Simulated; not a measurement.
Problem. All-electron calculation, Dirac Kohn-Sham, LDA (Slater exchange, Perdew-Wang correlation), spin-unpolarised, spherical densities, point nucleus; open shells fill j = l - 1/2 first. Program: a radial shooting solver on a logarithmic mesh with Libxc functionals. Each species is in its NIST ground configuration. Rank Sg4+, Rf4+, Hs4+, Bh4+, Db4+ by Delta-SCF ionisation energy (eV), largest first.

Solution. Rf4+ 64.025, Hs4+ 51.813, Bh4+ 49.649, Sg4+ 47.455, Db4+ 45.220.

Run times: 10 timed runs behind this took 0.18 to 0.2 s of wall time each (median 0.19 s), on one thread (processor not recorded).
